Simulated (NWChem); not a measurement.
```
                  SMILES          formula       geometry optimised at
-  ---------------------  ---------------  --------------------------
A         S[Si](Cl)(S)Cl        SiH2S2Cl2  B3LYP/6-31G* (spherical d)
B      [F][Ga]([F])[SeH]          GaHSeF2         PBE-D3(BJ)/def2-SVP
C                 N[Si]N  SiN2H4, singlet         PBE-D3(BJ)/def2-SVP
D  N1[Si@@H](OC=1)[SiH3]         CH5NOSi2  B3LYP/6-31G* (spherical d)
```

### Question
Rank by dipole moment, lowest first, as NWChem gives it at PBE/6-31G*. Flexible species stand in one conformer each, which need not be the lowest.

### Answer
D (1.48 D), A (1.99 D), B (2.27 D), C (2.57 D)
